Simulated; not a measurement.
Species: Ra V. Configuration: [Hg] 6p4. All-electron calculation, Dirac Kohn-Sham, PBEsol, spin-unpolarised, spherical densities, finite nucleus; open shells fill j = l - 1/2 first; Fermi nuclear charge, rms radius 5.7211 fm. Program: a radial shooting solver on a logarithmic mesh with Libxc functionals.

Normalised radial functions P(r) = r R(r) (large component), r in bohr:

```
   r/bohr * 6p3/2 (the largest magnitude, 0.85, reaches the edge; | marks zero)
 0.002233                             *
 0.003027                             *
 0.004102                             *
 0.005559                             |*
 0.007534                             |*
  0.01021                             | *
  0.01384                             |  *
  0.01875                             |   *
  0.02542                             |    *
  0.03445                             |    *
  0.04669                             |   *
  0.06327                             |*
  0.08575                         *   |
   0.1162                      *      |
   0.1575                         *   |
   0.2135                             |   *
   0.2893                             |        *
   0.3921                             |   *
   0.5314                    *        |
   0.7201               *             |
    0.976                           * |
    1.323                             |                 *
    1.793                             |                          *
    2.429                             |                    *
    3.293                             |        *
    4.462                             | *
    6.048                             *
    8.196                             *
```

6p3/2: eigenvalue -47.853 eV, 4 radial nodes at r = 0.0658, 0.186, 0.431, 1.00 bohr, <r> = 1.99 bohr, 90 % of the charge inside 2.83 bohr.

Timing: the run behind this took 0.22 s (wall time) on one thread (processor not recorded).
